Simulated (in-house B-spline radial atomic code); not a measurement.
The outermost shell (largest non-relativistic mean radius) with and without relativity; Dirac values are averaged over j. Computed with a B-spline radial code for spherical atoms: non-relativistic Hartree-Fock and Dirac-Hartree-Fock, averages of the configuration (point nuclei without relativity, finite nuclei with it).

For ions that NIST doesn't list, the configuration is carried over from the isoelectronic series.

```json
{"ion": "Es2+", "configuration": "[Rn] 5f11", "outermost shell": "6p", "radius non-relativistic (bohr)": "1.7511", "radius Dirac (bohr)": "1.6098", "radius change (%)": "-8.0697", "level non-relativistic (eV)": "-41.071", "level Dirac (eV)": "-46.686", "spin-orbit splitting (eV)": "15.402"}
{"ion": "Fm2+", "configuration": "[Rn] 5f12", "outermost shell": "6p", "radius non-relativistic (bohr)": "1.7297", "radius Dirac (bohr)": "1.5847", "radius change (%)": "-8.3794", "level non-relativistic (eV)": "-41.557", "level Dirac (eV)": "-47.543", "spin-orbit splitting (eV)": "16.411"}
{"ion": "Md2+", "configuration": "[Rn] 5f13", "outermost shell": "?", "radius non-relativistic (bohr)": "?", "radius Dirac (bohr)": "?", "radius change (%)": "?", "level non-relativistic (eV)": "?", "level Dirac (eV)": "?", "spin-orbit splitting (eV)": "?"}
{"ion": "No2+", "configuration": "[Rn] 5f14", "outermost shell": "6p", "radius non-relativistic (bohr)": "1.6898", "radius Dirac (bohr)": "1.5377", "radius change (%)": "-9.001", "level non-relativistic (eV)": "-42.476", "level Dirac (eV)": "-49.247", "spin-orbit splitting (eV)": "18.584"}
{"ion": "Lr2+", "configuration": "[Rn] 5f14 7s1", "outermost shell": "7s", "radius non-relativistic (bohr)": "3.6824", "radius Dirac (bohr)": "3.1129", "radius change (%)": "-15.464", "level non-relativistic (eV)": "-17.387", "level Dirac (eV)": "-20.698", "spin-orbit splitting (eV)": "-"}
{"ion": "Rf2+", "configuration": "[Rn] 5f14 7s2", "outermost shell": "?", "radius non-relativistic (bohr)": "?", "radius Dirac (bohr)": "?", "radius change (%)": "?", "level non-relativistic (eV)": "?", "level Dirac (eV)": "?", "spin-orbit splitting (eV)": "?"}
{"ion": "Db2+", "configuration": "[Rn] 5f14 6d2 7s1", "outermost shell": "7s", "radius non-relativistic (bohr)": "3.4531", "radius Dirac (bohr)": "2.8519", "radius change (%)": "-17.409", "level non-relativistic (eV)": "-18.683", "level Dirac (eV)": "-23.197", "spin-orbit splitting (eV)": "-"}
{"ion": "Sg2+", "configuration": "[Rn] 5f14 6d3 7s1", "outermost shell": "?", "radius non-relativistic (bohr)": "?", "radius Dirac (bohr)": "?", "radius change (%)": "?", "level non-relativistic (eV)": "?", "level Dirac (eV)": "?", "spin-orbit splitting (eV)": "?"}
{"ion": "Bh2+", "configuration": "[Rn] 5f14 6d4 7s1", "outermost shell": "7s", "radius non-relativistic (bohr)": "3.2766", "radius Dirac (bohr)": "2.6455", "radius change (%)": "-19.261", "level non-relativistic (eV)": "-19.782", "level Dirac (eV)": "-25.539", "spin-orbit splitting (eV)": "-"}
{"ion": "Hs2+", "configuration": "[Rn] 5f14 6d5 7s1", "outermost shell": "7s", "radius non-relativistic (bohr)": "3.2016", "radius Dirac (bohr)": "2.5556", "radius change (%)": "-20.175", "level non-relativistic (eV)": "-20.279", "level Dirac (eV)": "-26.69", "spin-orbit splitting (eV)": "-"}
{"ion": "Mt2+", "configuration": "[Rn] 5f14 6d5 7s2", "outermost shell": "7s", "radius non-relativistic (bohr)": "3.0358", "radius Dirac (bohr)": "2.4432", "radius change (%)": "-19.52", "level non-relativistic (eV)": "-21.685", "level Dirac (eV)": "-28.263", "spin-orbit splitting (eV)": "-"}
{"ion": "Ds2+", "configuration": "[Rn] 5f14 6d6 7s2", "outermost shell": "7s", "radius non-relativistic (bohr)": "2.9752", "radius Dirac (bohr)": "2.368", "radius change (%)": "-20.408", "level non-relativistic (eV)": "-22.159", "level Dirac (eV)": "-29.425", "spin-orbit splitting (eV)": "-"}
```

Q: Fill in the row of Md2+.

A: outermost shell: 6p; radius non-relativistic (bohr): 1.7093; radius Dirac (bohr): 1.5607; radius change (%): -8.6896; level non-relativistic (eV): -42.025; level Dirac (eV): -48.396; spin-orbit splitting (eV): 17.47.

Q: Fill in the row of Rf2+.

A: outermost shell: 7s; radius non-relativistic (bohr): 3.4417; radius Dirac (bohr): 2.9284; radius change (%): -14.913; level non-relativistic (eV): -18.883; level Dirac (eV): -22.363.

Q: Fill in the row of Sg2+.

A: outermost shell: 7s; radius non-relativistic (bohr): 3.3598; radius Dirac (bohr): 2.7435; radius change (%): -18.341; level non-relativistic (eV): -19.252; level Dirac (eV): -24.379.

Time and hardware: 24 timed runs behind this needed 0.11 to 2.4 s of wall time each (median 0.99 s), on one thread (processor not recorded).
